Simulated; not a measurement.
A set of 12 reactions (ligand exchange), with CCSD(T)/CBS values in kJ/mol:

```json
{"reaction": "`N[SiH2][SiH2]S` + `C[SeH]` → `C[Se][SiH2]N` + `[SiH3]S`", "ΔE": "-75.3"}
{"reaction": "`B[Se][GeH3]` + `[CH3][AlH][OH]` → `B[O][AlH][CH3]` + `[GeH3][SeH]`", "ΔE": "-48.3"}
{"reaction": "`[NH2][Sn]([F])([F])[Cl]` + H–F → `[F][Sn]([F])([F])[Cl]` + NH₃", "ΔE": "-24.6"}
{"reaction": "`O[SiH](Cl)[SiH2][SiH3]` + `NC(Cl)=[Se]` → `[SiH3]NC(Cl)=[Se]` + `O[SiH]([SiH3])Cl`", "ΔE": "-39.6"}
{"reaction": "`CN[SiH](F)S` + CH₃OH → `CN[SiH](F)OC` + H₂S", "ΔE": "-53.9"}
{"reaction": "`C[NH][Sn]([Cl])([NH]C)[NH]C` + CH₃NH₂ → `C[NH][Sn]([NH]C)([NH]C)[NH]C` + HCl", "ΔE": "107.7"}
{"reaction": "`Cl[SiH](Cl)[SiH](Cl)Cl` + `O[SiH2]F` → `F[SiH2]O[SiH](Cl)Cl` + `Cl[SiH2]Cl`", "ΔE": "-130.7"}
{"reaction": "`C[SiH2][BH][GeH3]` + `C[SeH]` → `C[Se][BH][GeH3]` + `C[SiH3]`", "ΔE": "-128.9"}
{"reaction": "`F/C(=N\\[SiH3])[SiH2]Cl` + `O[SiH](F)F` → `F[SiH](F)O[SiH2]Cl` + `F/C=N/[SiH3]`", "ΔE": "-126.9"}
{"reaction": "`C[O][In]([OH])[F]` + H–F → `C[O][In]([F])[F]` + H₂O", "ΔE": "-20.8"}
{"reaction": "`BB[CH2][InH2]` + H–F → `[F][InH2]` + `BBC`", "ΔE": "-43.1"}
{"reaction": "`[CH3][Sn]([NH2])([OH])[F]` + HCl → `[CH3][Sn]([OH])([F])[Cl]` + NH₃", "ΔE": "-89.1"}
```

Calculated with an electronic-structure code (gas phase, PBE0-D4/def2-TZVP geometries, no zero-point term in ΔE). CCSD(T)/CBS adds triple-zeta CCSD(T) − MP2 to the extrapolated MP2 energy (def2 sets, frozen cores). This one scheme is used for every species. Double bonds are as drawn, so ΔE can hold a change between cis and trans. Functionals use def2-TZVPP. B3LYP here is the variant with VWN-RPA as its local correlation; programs differ in this. Elements past krypton have def2 core potentials. For Ge, In, Se, Sn outer-core shells are correlated without core-valence functions, which leaves a few kJ/mol of doubt a bond. Scalar relativity is left out up to krypton. Each species was taken in one conformer, which may not be the lowest.

Give the mean, mean absolute and largest difference (level minus CCSD(T)/CBS, kJ/mol) for: PBE-D4, r2SCAN-D4, B3LYP-D4, ωB97M-V, PBE, r2SCAN, B3LYP, MP2/def2-TZVPP, SCS-MP2/def2-TZVPP, CCSD/def2-TZVPP, HF/def2-QZVPP, HF/CBS(def2), MP2/CBS(def2), CCSD/CBS(def2). (An estimate is asked.)

The calculation gave: 
```json
{"level": "PBE-D4", "mean": "7.2", "mean absolute": "10.7", "largest": "29.5"}
{"level": "r2SCAN-D4", "mean": "-0.6", "mean absolute": "6.8", "largest": "-17.4"}
{"level": "B3LYP-D4", "mean": "-2.7", "mean absolute": "6.9", "largest": "-27.5"}
{"level": "ωB97M-V", "mean": "-2.6", "mean absolute": "4.4", "largest": "-15.7"}
{"level": "PBE", "mean": "6.2", "mean absolute": "11.8", "largest": "25.6"}
{"level": "r2SCAN", "mean": "-0.8", "mean absolute": "7.2", "largest": "-19.2"}
{"level": "B3LYP", "mean": "-4.4", "mean absolute": "9.7", "largest": "-40.1"}
{"level": "MP2/def2-TZVPP", "mean": "-1.1", "mean absolute": "5.2", "largest": "-10.7"}
{"level": "SCS-MP2/def2-TZVPP", "mean": "-4.2", "mean absolute": "5.0", "largest": "-11.5"}
{"level": "CCSD/def2-TZVPP", "mean": "-2.2", "mean absolute": "4.4", "largest": "-9.1"}
{"level": "HF/def2-QZVPP", "mean": "-16.8", "mean absolute": "23.6", "largest": "-66.4"}
{"level": "HF/CBS(def2)", "mean": "-17.0", "mean absolute": "23.8", "largest": "-66.7"}
{"level": "MP2/CBS(def2)", "mean": "-0.8", "mean absolute": "5.1", "largest": "-10.8"}
{"level": "CCSD/CBS(def2)", "mean": "-1.9", "mean absolute": "3.2", "largest": "-9.1"}
```

The largest T1 diagnostic in the set is 0.017, for `C[O][In]([F])[F]` (customary mark 0.02).

CCSD(T)/CBS is a level of theory with its own doubt, and the functionals carry their triple-zeta basis error, so these figures describe this set and don't rank the functionals.

Wall times of runs on species here (2 to 25 atoms): PBE-D4/def2-TZVPP single point (43 runs), 0.2 to 7 s each on 2 to 4 threads, plus one NVIDIA H100 GPU for 3 of the runs; r2SCAN-D4/def2-TZVPP single point (43 runs), 0.45 to 8.5 s each on 2 to 4 threads, plus one NVIDIA H100 GPU for 3 of the runs; B97M-V/def2-TZVPP single point (41 runs), 0.45 to 18 s each on 2 to 4 threads, plus one NVIDIA H100 GPU for 3 of the runs; CCSD(T)/def2-QZVPP single point (7 runs), 0.75 to 87 s each on 2 threads; PBE0-D4/def2-TZVP relaxation (43 runs), 0.6 s to 2.7 min each on 2 to 4 threads, plus one NVIDIA H100 GPU for 3 of the runs; PBE0-D4/def2-TZVP vibrational analysis (39 runs), 0.8 s to 3.7 min each on 2 to 4 threads, plus one NVIDIA H100 GPU for one of the runs. They ran on various AMD EPYC, Arm Neoverse and Intel Xeon processors (where recorded). Some hosts and some GPUs were shared, and the program was a development build.
